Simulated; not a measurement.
`CC(O)[SeH]` + `[OH][AlH2]` → `CC(O)[O][AlH2]` + H₂Se  (substitution at a C–Se bond)

Program: an electronic-structure code. Geometries: PBE0-D4/def2-TZVP. ΔE: electronic, gas phase. CCSD(T)/CBS adds triple-zeta CCSD(T) − MP2 to the extrapolated MP2 energy (def2 sets, frozen cores). This one scheme is used for every species. Functionals use def2-TZVPP. For Se outer-core shells are correlated without core-valence functions, which leaves a few kJ/mol of doubt a bond. Scalar relativity is left out up to krypton. One conformer a species, not always the lowest.

`CC(O)[SeH]`:

Z-matrix (Å, degrees):
```
C
C 1 1.511
H 1 1.090 2 111.1
H 1 1.097 2 110.0 3 119.7
H 1 1.092 2 110.5 3 -120.9
O 2 1.406 1 112.3 3 -179.7
Se 2 1.956 1 112.6 3 57.8
H 2 1.098 1 110.2 3 -55.7
H 6 0.963 2 107.9 1 46.9
H 7 1.469 2 94.2 1 53.8
```

`[OH][AlH2]`:

```xyz
5

O     0.738    0.512   -0.821
Al   -0.149   -0.358    0.334
H     0.450    1.347   -1.186
H    -1.531    0.215    0.857
H     0.492   -1.716    0.816
```

`CC(O)[O][AlH2]`:

```xyz
12

C    -0.434    0.651   -1.575
C     0.411   -0.023   -0.524
O    -0.006   -1.368   -0.448
O     0.267    0.624    0.698
Al   -0.076   -0.002    2.237
H    -1.488    0.563   -1.303
H    -0.279    0.182   -2.547
H    -0.173    1.708   -1.636
H     1.474    0.014   -0.808
H     0.657   -1.874    0.029
H     0.313   -1.496    2.598
H    -0.667    1.022    3.279
```

H₂Se:

Cartesian coordinates in Å:
```
Se 0.217 0.649 0.005
H 0.818 -0.632 -0.383
H -1.035 -0.017 0.378
```

| level | ΔE (kJ/mol) |
| --- | --- |
| PBE-D4 | -4.8 |
| ωB97X-V | -12.5 |
| PBE | -5.1 |
| CCSD/def2-TZVPP | -7.9 |

What does CCSD(T)/CBS give? (Best estimate.)

The calculation gave: -1.5 kJ/mol. The listed levels differ from it by -3.3, -11.0, -3.6, -6.4 kJ/mol.

Largest T1 diagnostic among the species: 0.012.

In def2-TZVPP, CCSD(T) changes the Hartree–Fock value by +16.9 kJ/mol (the triples alone add +1.9 kJ/mol) and MP2 changes it by +26.2 kJ/mol.

CCSD(T)/CBS has its own doubt, a few kJ/mol and more with outer-core shells, so smaller differences from it don't rank the levels.

Wall-clock times of runs on species here (3 to 12 atoms): PBE-D4/def2-TZVPP single point (4 runs), 0.7 to 3.7 s each; PBE0-D4/def2-TZVPP single point (4 runs), 0.56 to 3.9 s each; wB97X-V/def2-TZVPP single point (4 runs), 1.3 to 9.5 s each; PBE0-D4/def2-TZVP relaxation (4 runs), 2.9 to 56 s each; PBE0-D4/def2-TZVP vibrational analysis (3 runs), 4.5 s to 3.6 min each; CCSD(T)/def2-TZVPP single point (4 runs), 1.4 s to 2.8 min each. They ran on 2 to 4 threads of various AMD EPYC and Arm Neoverse processors (where recorded). Some hosts were shared, so the times are rough. The program was a development build.
